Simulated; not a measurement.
`C[O][Al]([OH])[F]`. Total charge 0; spin multiplicity 1.

Z-matrix (Å, degrees):
```
C
O 1 1.400
H 1 1.096 2 112.5
H 1 1.094 2 109.8 3 -120.7
H 1 1.094 2 109.8 3 120.7
Al 2 1.668 1 135.0 3 0.0
F 6 1.642 2 118.5 1 180.0
O 6 1.684 2 120.7 1 -0.0
H 8 0.955 6 123.6 2 180.0
```

Problem. What are the harmonic wavenumbers in cm⁻¹ at PBE0-D4/def2-TZVP (finite differences of forces, unscaled)? (Estimate.)

Solution. Computed: 75, 92, 104, 228, 280, 293, 346, 632, 644, 885, 934, 1183, 1192, 1240, 1488, 1496, 1502, 3016, 3083, 3089, 3969.

Problem. Is this a minimum?

Solution. Yes, all 21 modes are real.

Problem. Give the ideal-gas thermochemistry at 298.15 K and 1 bar (rigid rotor, harmonic oscillator; point group Cs, symmetry number 1).

Solution. Zero-point energy 154.1 kJ/mol; H(298) − E = 175.8 kJ/mol; entropy 353.4 J/(mol·K), of which translation 165.5, rotation 111.5, vibration 76.5; G(298) − E = 70.4 kJ/mol. Modes under 100 cm⁻¹ are hindered rotations or soft bends, so the harmonic entropy is rough.

Wall times of runs on this molecule (9 atoms): PBE0-D4/def2-TZVP relaxation, 59 s; PBE0-D4/def2-TZVP vibrational analysis, 4 min. They ran on 2 threads (processor not recorded). The program was a development build.
